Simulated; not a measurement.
Cost and result up the ladder for Si(GeH3)Me3 (C₃H₁₂GeSi) (17 atoms). Charge 0, multiplicity 1. Geometry: PBE0-D4/def2-SVP.

```tsv
atom	x (Å)	y (Å)	z (Å)
C1	-1.177	-0.277	1.520
C2	1.213	1.413	0.546
C3	1.094	-1.603	-0.095
Ge4	-1.087	0.448	-1.896
Si5	0.077	-0.033	0.134
H6	-1.981	1.702	-1.758
H7	-2.004	-0.721	-2.321
H8	-0.112	0.712	-3.066
H9	-0.663	-0.500	2.470
H10	-1.859	-1.114	1.301
H11	-1.789	0.626	1.671
H12	1.764	1.217	1.481
H13	0.644	2.346	0.680
H14	1.954	1.581	-0.252
H15	1.831	-1.488	-0.905
H16	0.452	-2.463	-0.342
H17	1.643	-1.845	0.830
```

The program on 4 threads of Arm Neoverse V1 on a shared host. Times are rough, and most runs start from the orbitals of an earlier one. PBE0-D4/def2-TZVP serves as the yardstick here, not as an exact answer. Differences are given only for rows in sets of like size (and for xTB, whose basis is part of the method), since another set adds its own error. Binding counts from free atoms at the same level (C triplet, Ge triplet, Si triplet, H doublet; other spins of the atoms weren't run), without zero-point energy or a counterpoise term.

LC-ωPBE has ω = 0.4 bohr⁻¹. HSE06 is defined as in plane-wave codes, on full-range PBE exchange. Correlated methods freeze 17 core orbitals; core or outer-core shells of Ge are correlated, in sets that lack core-valence functions. The rows differ in basis, and correlated rows in double-zeta sets carry the largest basis error.

Correlated methods converge slowly with the basis, most of all in double-zeta sets.

```csv
level,functions,binding energy per atom (eV),difference from PBE0-D4/def2-TZVP (eV)
HSE06-D4/def2-TZVP,250,3.63,0.00
PBE0-D4/def2-SVP,152,3.64,–
r2SCAN-D4/def2-TZVP,250,3.64,0.01
PBE-D4/def2-TZVP (with forces),250,3.64,0.02
LC-ωPBE/def2-TZVP,250,3.61,-0.02
PBE0-D4/def2-TZVP,250,3.63,0.00
MP2/def2-TZVP,250,3.50,-0.12
CCSD(T)/def2-SVP,152,3.46,–
PBE-D4/def2-SVP,152,3.65,–
HF/def2-TZVP,250,2.76,-0.86
```

(1) Estimate how long each takes.

Answers

(1) PBE-D4/def2-SVP 1.7 s; PBE0-D4/def2-SVP 2.4 s; HF/def2-TZVP 2.9 s; PBE-D4/def2-TZVP (with forces) 3.5 s; LC-ωPBE/def2-TZVP 3.7 s; MP2/def2-TZVP 4.2 s; PBE0-D4/def2-TZVP 4.6 s; HSE06-D4/def2-TZVP 4.9 s; r2SCAN-D4/def2-TZVP 6 s; CCSD(T)/def2-SVP 31 s. On shared hardware such times vary by a factor of up to 3.
